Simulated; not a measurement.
The gradient vanishes at this geometry of Cl2H2Si2 (point group C2v).

```xyz
6

Si    -1.1956    -0.1658     0.0176
Cl     1.8704     1.5117    -1.1692
Cl     2.2441    -0.9412     1.1084
Si     0.9124     0.1265    -0.0134
H     -2.0573     0.6639    -0.8348
H     -1.7740    -1.1951     0.8914
```
Charge 0, spin multiplicity 1.

Question: Minimum or saddle, according to B3LYP (VWN5)/def2-TZVP, restricted?

Answer: First-order saddle, 306i cm⁻¹. Vibrational wavenumbers (cm⁻¹): 306i, 124, 171, 263, 364, 398 (the lowest ones). The lowest imaginary mode moves mainly H6, H5. Stepping along it and relaxing lowers the energy by 6.43 kcal/mol: the bonds are kept (that point against this one: Si–Si 2.24 against 2.13 Å; sorted bond angles differing by up to 17°; Cl–Si–Si–H torsions 54/164° against 0/180°), and the point group is then Cs (minimum). Another start of this set ends 2.83 kcal/mol lower than the final point (Cl[Si][SiH2]Cl; C1).
